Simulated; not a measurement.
Reactions of C$_{2}$H$_{8}$BFSi (`CB[SiH](C)F`).

Isolated molecules relaxed with PBE0-D4/def2-TZVP; ΔE leaves out vibrations. CCSD(T)/CBS adds triple-zeta CCSD(T) − MP2 to the extrapolated MP2 energy (def2 sets, frozen cores). This one scheme is used for every species. Functionals use def2-TZVPP. B3LYP here is the variant with VWN-RPA as its local correlation; programs differ in this. Each species was taken in one conformer, which may not be the lowest.

```csv
reaction,PBE0-D4 (kJ/mol),B2PLYP (kJ/mol),B3LYP-D4 (kJ/mol),CCSD(T)/CBS(def2) (kJ/mol)
`CB[SiH](C)F` → `BC(C)(F)[SiH3]`,246,256,249,257
`CB[SiH](C)F` → `BC[SiH2]CF`,209,212,208,215
`CB[SiH](C)F` + `[OH][AlH2]` → `C[SiH](F)[O][AlH2]` + `BC`,-151,-170,-165,-166
`CB[SiH](C)F` + PH₃ → `CBP` + `C[SiH2]F`,-55,-58,-54,-56
`CB[SiH](C)F` → `CBC` + `F[SiH]`,190,167,169,177
`CB[SiH](C)F` → `B[Si](C)(C)F`,6,5,5,2
`CB[SiH](C)F` → `BC(F)C[SiH3]`,250,253,250,255
`CB[SiH](C)F` + H₂ → `CB[SiH2]C` + H–F,106,117,118,113
`CB[SiH](C)F` + `N[SiH](O)O` → `C[SiH](F)N[SiH](O)O` + `BC`,-98,-108,-107,-108
`CB[SiH](C)F` + H–F → `CB[SiH](F)F` + CH₄,-142,-159,-155,-149
```

Largest T1 diagnostic: 0.015, for `F[SiH]`.

Wall times of runs on species here: PBE0-D4/def2-TZVP vibrational analysis (14 runs), 0.15 s to 5.4 min each. They ran on 2 to 4 threads of various AMD EPYC, Arm Neoverse and Intel Xeon processors (where recorded). Some shared hosts; development build.
